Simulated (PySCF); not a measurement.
Calculation: PBE0-D3(BJ)/def2-TZVP (PySCF).

```python
import json, numpy as np
from pyscf import gto, dft
from fastk import lowrank_exchange
atoms = """
O      0.323249    -0.947447    -1.206937
Si     0.092191    -0.058387     0.140691
O     -1.499323    -0.058819     0.496615
O      0.558918     1.475541    -0.157534
H      1.204250    -0.984719    -1.580563
H      0.873145    -0.622331     1.268410
H     -1.941452    -0.902430     0.596644
H      0.400658     2.137198     0.516504
"""
def scf(charge, spin, dm0=None):
    mol = gto.M(atom=atoms, basis='def2-tzvp', ecp={}, charge=charge, spin=spin, verbose=4, max_memory=5040)
    mf = dft.KS(mol, xc='pbe0').density_fit(auxbasis="def2-universal-jkfit")
    mf.disp = 'd3bj'
    mf.grids.level = 3
    mf.conv_tol = 1e-8
    mf.max_cycle = 60
    mf.kernel(dm0)
    if not mf.converged:
        mf = mf.newton().run(mf.mo_coeff, mf.mo_occ).undo_soscf()
    return mf
mf = scf(0, 0)
lowrank_exchange(mf)  # same exchange matrices as the stock routine, built faster for response steps
e, occ = np.ravel(mf.mo_energy), np.ravel(mf.mo_occ)
ev = 27.211386245988
occupied, empty = np.sort(e[occ > 0]) * ev, np.sort(e[occ == 0]) * ev
print("highest occupied levels (eV):", np.round(occupied[-6:], 3))
print("lowest empty levels (eV):", np.round(empty[:6], 3))
res = dict(converged=bool(mf.converged), energy=mf.e_tot, dispersion=float(mf.get_dispersion()) if mf.do_disp() else 0.0, nlc=bool(mf.do_nlc()), nao=mf.mol.nao, cycles=mf.cycles,
           occupied=occupied[-8:].tolist(), empty=empty[:8].tolist(), dipole=mf.dip_moment().tolist(), s2=float(mf.spin_square()[0]),
           mulliken=mf.mulliken_pop(verbose=3)[1].tolist(), meta_lowdin=mf.mulliken_meta(verbose=3)[1].tolist())
mf.grids = dft.gen_grid.Grids(mf.mol).set(level=1).build()  # coarser grid for the response steps
for singlet, n in ((True, 6), (False, 3)):
    td = mf.TDA(); td.singlet = singlet; td.nstates = n; td.conv_tol = 1e-4; td.kernel(); td.analyze(verbose=3)
    res["singlets" if singlet else "triplets"] = dict(e=(td.e * ev).tolist(), converged=np.ravel(td.converged).tolist(), f=td.oscillator_strength().tolist() if singlet else None)
dm = mf.make_rdm1()
res["vertical"] = []
for charge, spin in [(1, 1)]:
    ion = scf(charge, spin, np.array([dm / 2, dm / 2]) if dm.ndim == 2 else dm.sum(0))
    res["vertical"].append(dict(charge=charge, spin=spin, energy=ion.e_tot, converged=bool(ion.converged), s2=float(ion.spin_square()[0]), homo=float(np.ravel(ion.mo_energy)[np.ravel(ion.mo_occ) > 0].max() * ev)))
json.dump(res, open("result.json", "w"))
```

Output (fastk is a local helper that only speeds up exchange builds; the second block of atomic charges is the meta-Löwdin one):

```
nuclear repulsion = 189.40715956955
number of shells = 62
number of NR pGTOs = 233
number of NR cGTOs = 154
basis = def2-tzvp
ecp = {}

******** <class 'pyscf.df.df_jk.DFRKS'> ********
method = DFRKS
initial guess = minao
damping factor = 0
level_shift factor = 0
DIIS = <class 'pyscf.scf.diis.CDIIS'>
diis_start_cycle = 1
diis_space = 8
diis_damp = 0
SCF conv_tol = 1e-08
SCF conv_tol_grad = None
SCF max_cycles = 60
direct_scf = False
XC library pyscf.dft.libxc version 7.1.2
    S. Lehtola, C. Steigemann, M. J. T. Oliveira, and M. A. L. Marques,  SoftwareX 7, 1–5 (2018)
XC functionals = pbe0
    C. Adamo and V. Barone,  J. Chem. Phys. 110, 6158 (1999)
    M. Ernzerhof and G. E. Scuseria,  J. Chem. Phys. 110, 5029 (1999)
radial grids:
    Treutler-Ahlrichs [JCP 102, 346 (1995); DOI:10.1063/1.469408] (M4) radial grids

becke partition: Becke, JCP 88, 2547 (1988); DOI:10.1063/1.454033
grids dens level: 3
symmetrized grids: False
small_rho_cutoff = 0
Initial guess from minao.
tot grids = 100664
******** <class 'pyscf.df.df.DF'> ********
auxbasis = def2-universal-jkfit
Calc dispersion correction with DFTD3.
Parameters: xc=pbe0, version=d3bj, atm=False
init E= -517.806898173721
  HOMO = -0.38523103948588  LUMO = -0.0245598536270911  gap/eV = 9.81436
cycle= 1 E= -517.248760463321  delta_E= 0.558  |g|= 1.16  |ddm|= 2.15
  HOMO = -0.196658038023037  LUMO = 0.0617236325051327  gap/eV = 7.03092
cycle= 2 E= -516.934012739579  delta_E= 0.315  |g|= 1.75  |ddm|= 1.57
  HOMO = -0.319876330816592  LUMO = 0.0274109754158827  gap/eV = 9.45017
cycle= 3 E= -517.478462844404  delta_E= -0.544  |g|= 0.0618  |ddm|= 1.05
  HOMO = -0.325192813344304  LUMO = 0.0315868681748392  gap/eV = 9.70847
cycle= 4 E= -517.479251971454  delta_E= -0.000789  |g|= 0.0139  |ddm|= 0.0506
  HOMO = -0.322943745371645  LUMO = 0.0319539498600108  gap/eV = 9.65726
cycle= 5 E= -517.479292422743  delta_E= -4.05e-05  |g|= 0.00393  |ddm|= 0.0143
  HOMO = -0.323224251678069  LUMO = 0.0317701347498664  gap/eV = 9.65989
cycle= 6 E= -517.479295450931  delta_E= -3.03e-06  |g|= 0.000614  |ddm|= 0.00363
  HOMO = -0.323232341866625  LUMO = 0.0317617317206306  gap/eV = 9.65988
cycle= 7 E= -517.479295467992  delta_E= -1.71e-08  |g|= 0.000527  |ddm|= 0.000596
  HOMO = -0.323233631882996  LUMO = 0.0317634483538825  gap/eV = 9.65996
cycle= 8 E= -517.479295514438  delta_E= -4.64e-08  |g|= 5.65e-05  |ddm|= 0.000275
  HOMO = -0.323237706802268  LUMO = 0.0317641200900855  gap/eV = 9.66009
cycle= 9 E= -517.479295514953  delta_E= -5.15e-10  |g|= 7.32e-06  |ddm|= 3.58e-05
  HOMO = -0.323236968975649  LUMO = 0.0317642289058684  gap/eV = 9.66007
Extra cycle  E= -517.479295514952  delta_E= 1.14e-12  |g|= 7.96e-06  |ddm|= 8.36e-06
converged SCF energy = -517.479295514952
highest occupied levels (eV): [-10.716 -10.711 -10.098  -9.591  -9.572  -8.796]
lowest empty levels (eV): [0.864 1.259 1.27  2.923 2.927 3.373]
Calc dispersion correction with DFTD3.
Parameters: xc=pbe0, version=d3bj, atm=False
Dipole moment(X, Y, Z, Debye):  0.74369, -0.56245,  1.06328
 ** Mulliken atomic charges  **
charge of    0O =     -0.51578
charge of    1Si =      0.65627
charge of    2O =     -0.51589
charge of    3O =     -0.51538
charge of    4H =      0.32687
charge of    5H =     -0.09017
charge of    6H =      0.32715
charge of    7H =      0.32693
 ** Mulliken atomic charges  **
charge of    0O =     -0.76593
charge of    1Si =      1.38898
charge of    2O =     -0.76615
charge of    3O =     -0.76599
charge of    4H =      0.36134
charge of    5H =     -0.17506
charge of    6H =      0.36144
charge of    7H =      0.36138
tot grids = 31840

******** <class 'pyscf.tdscf.rks.TDA'> for <class 'pyscf.df.df_jk.DFRKS'> ********
nstates = 6 singlet
deg_eia_thresh = 1.000e-03
wfnsym = None
conv_tol = 0.0001
eigh lindep = 1e-12
eigh level_shift = 0
eigh max_cycle = 100

Excitation energies (eV)
[8.43300851 8.55795889 8.56095458 9.00739009 9.01000389 9.17197945]

** Singlet excitation energies and oscillator strengths **
Excited State   1:      8.43301 eV    147.02 nm  f=0.0697
Excited State   2:      8.55796 eV    144.88 nm  f=0.0199
Excited State   3:      8.56095 eV    144.83 nm  f=0.0186
Excited State   4:      9.00739 eV    137.65 nm  f=0.0486
Excited State   5:      9.01000 eV    137.61 nm  f=0.0479
Excited State   6:      9.17198 eV    135.18 nm  f=0.0102

******** <class 'pyscf.tdscf.rks.TDA'> for <class 'pyscf.df.df_jk.DFRKS'> ********
nstates = 3 triplet
deg_eia_thresh = 1.000e-03
wfnsym = None
conv_tol = 0.0001
eigh lindep = 1e-12
eigh level_shift = 0
eigh max_cycle = 100

Excitation energies (eV)
[7.9081334  8.05218879 8.05636823]

** Triplet excitation energies and oscillator strengths **
Excited State   1:      7.90813 eV    156.78 nm  f=0.0000
Excited State   2:      8.05219 eV    153.98 nm  f=0.0000
Excited State   3:      8.05637 eV    153.90 nm  f=0.0000

nuclear repulsion = 189.40715956955
number of shells = 62
number of NR pGTOs = 233
number of NR cGTOs = 154
basis = def2-tzvp
ecp = {}

******** <class 'pyscf.df.df_jk.DFUKS'> ********
method = DFUKS
initial guess = minao
damping factor = 0
level_shift factor = 0
DIIS = <class 'pyscf.scf.diis.CDIIS'>
diis_start_cycle = 1
diis_space = 8
diis_damp = 0
SCF conv_tol = 1e-08
SCF conv_tol_grad = None
SCF max_cycles = 60
direct_scf = False
number electrons alpha = 21  beta = 20
XC library pyscf.dft.libxc version 7.1.2
    S. Lehtola, C. Steigemann, M. J. T. Oliveira, and M. A. L. Marques,  SoftwareX 7, 1–5 (2018)
XC functionals = pbe0
    C. Adamo and V. Barone,  J. Chem. Phys. 110, 6158 (1999)
    M. Ernzerhof and G. E. Scuseria,  J. Chem. Phys. 110, 5029 (1999)
radial grids:
    Treutler-Ahlrichs [JCP 102, 346 (1995); DOI:10.1063/1.469408] (M4) radial grids

becke partition: Becke, JCP 88, 2547 (1988); DOI:10.1063/1.454033
grids dens level: 3
symmetrized grids: False
small_rho_cutoff = 0
tot grids = 100664
******** <class 'pyscf.df.df.DF'> ********
auxbasis = def2-universal-jkfit
Calc dispersion correction with DFTD3.
Parameters: xc=pbe0, version=d3bj, atm=False
init E= -517.479295514952
  alpha nocc = 21  HOMO = -0.323237513389264  LUMO = 0.0317640165396576
  beta  nocc = 20  HOMO = -0.351779690724548  LUMO = -0.323237513389263

WARN: HOMO -0.323237513389264 >= LUMO -0.323237513389263

cycle= 1 E= -517.037880153061  delta_E= 0.441  |g|= 0.219  |ddm|= 0.457
  alpha nocc = 21  HOMO = -0.656306999136737  LUMO = -0.200689293830576
  beta  nocc = 20  HOMO = -0.629693704551136  LUMO = -0.557737962839887
  HOMO = -0.629693704551  LUMO = -0.55773796284  gap/eV = 1.95802
cycle= 2 E= -517.055513413618  delta_E= -0.0176  |g|= 0.195  |ddm|= 0.392
  alpha nocc = 21  HOMO = -0.613037449051225  LUMO = -0.170195270596269
  beta  nocc = 20  HOMO = -0.582091420326309  LUMO = -0.508740688457237
  HOMO = -0.582091420326  LUMO = -0.508740688457  gap/eV = 1.99598
cycle= 3 E= -517.067859915266  delta_E= -0.0123  |g|= 0.0438  |ddm|= 0.11
  alpha nocc = 21  HOMO = -0.614744588635724  LUMO = -0.163749973444488
  beta  nocc = 20  HOMO = -0.581720603688205  LUMO = -0.49978491635126
  HOMO = -0.581720603688  LUMO = -0.499784916351  gap/eV = 2.22958
cycle= 4 E= -517.068636438136  delta_E= -0.000777  |g|= 0.026  |ddm|= 0.0433
  alpha nocc = 21  HOMO = -0.613653407464851  LUMO = -0.16424366928333
  beta  nocc = 20  HOMO = -0.577723412601599  LUMO = -0.497183102076811
  HOMO = -0.577723412602  LUMO = -0.497183102077  gap/eV = 2.19161
cycle= 5 E= -517.068924578915  delta_E= -0.000288  |g|= 0.00816  |ddm|= 0.0173
  alpha nocc = 21  HOMO = -0.612986421868693  LUMO = -0.164383431572648
  beta  nocc = 20  HOMO = -0.577513164408657  LUMO = -0.496794456751637
  HOMO = -0.577513164409  LUMO = -0.496794456752  gap/eV = 2.19647
cycle= 6 E= -517.068928839541  delta_E= -4.26e-06  |g|= 0.00867  |ddm|= 0.00947
  alpha nocc = 21  HOMO = -0.61431441870082  LUMO = -0.164544275414535
  beta  nocc = 20  HOMO = -0.577456967024987  LUMO = -0.496573395734693
  HOMO = -0.577456967025  LUMO = -0.496573395735  gap/eV = 2.20095
cycle= 7 E= -517.06896026176  delta_E= -3.14e-05  |g|= 0.00121  |ddm|= 0.0056
  alpha nocc = 21  HOMO = -0.614684451183502  LUMO = -0.164690396423563
  beta  nocc = 20  HOMO = -0.577650264296045  LUMO = -0.496551218669211
  HOMO = -0.577650264296  LUMO = -0.496551218669  gap/eV = 2.20682
cycle= 8 E= -517.068961377874  delta_E= -1.12e-06  |g|= 0.000266  |ddm|= 0.00149
  alpha nocc = 21  HOMO = -0.614687817547814  LUMO = -0.164702786756431
  beta  nocc = 20  HOMO = -0.577611978392749  LUMO = -0.496541037800327
  HOMO = -0.577611978393  LUMO = -0.4965410378  gap/eV = 2.20605
cycle= 9 E= -517.068961455945  delta_E= -7.81e-08  |g|= 0.000113  |ddm|= 0.000397
  alpha nocc = 21  HOMO = -0.614682739508407  LUMO = -0.164699596163916
  beta  nocc = 20  HOMO = -0.577609144468194  LUMO = -0.496536149148803
  HOMO = -0.577609144468  LUMO = -0.496536149149  gap/eV = 2.20611
cycle= 10 E= -517.068961471015  delta_E= -1.51e-08  |g|= 0.000168  |ddm|= 0.00026
  alpha nocc = 21  HOMO = -0.61469508318474  LUMO = -0.164698404918232
  beta  nocc = 20  HOMO = -0.577599276563602  LUMO = -0.496535322727837
  HOMO = -0.577599276564  LUMO = -0.496535322728  gap/eV = 2.20586
cycle= 11 E= -517.068961485877  delta_E= -1.49e-08  |g|= 5.93e-05  |ddm|= 0.000133
  alpha nocc = 21  HOMO = -0.614708481907035  LUMO = -0.164702642789354
  beta  nocc = 20  HOMO = -0.577598618023499  LUMO = -0.496541351506018
  HOMO = -0.577598618023  LUMO = -0.496541351506  gap/eV = 2.20568
cycle= 12 E= -517.068961496026  delta_E= -1.01e-08  |g|= 2.4e-05  |ddm|= 0.000198
  alpha nocc = 21  HOMO = -0.614713055709195  LUMO = -0.164698272664949
  beta  nocc = 20  HOMO = -0.577594272779213  LUMO = -0.496537106566109
  HOMO = -0.577594272779  LUMO = -0.496537106566  gap/eV = 2.20568
cycle= 13 E= -517.068961498163  delta_E= -2.14e-09  |g|= 1.65e-05  |ddm|= 9.04e-05
  alpha nocc = 21  HOMO = -0.614715320199942  LUMO = -0.164701157176388
  beta  nocc = 20  HOMO = -0.577592292919714  LUMO = -0.496539944938384
  HOMO = -0.57759229292  LUMO = -0.496539944938  gap/eV = 2.20555
Extra cycle  E= -517.068961498503  delta_E= -3.4e-10  |g|= 2.27e-05  |ddm|= 3.72e-05
converged SCF energy = -517.068961498503  <S^2> = 0.7605014  2S+1 = 2.010474
```

Cost: about 80 core-seconds (a rough figure).
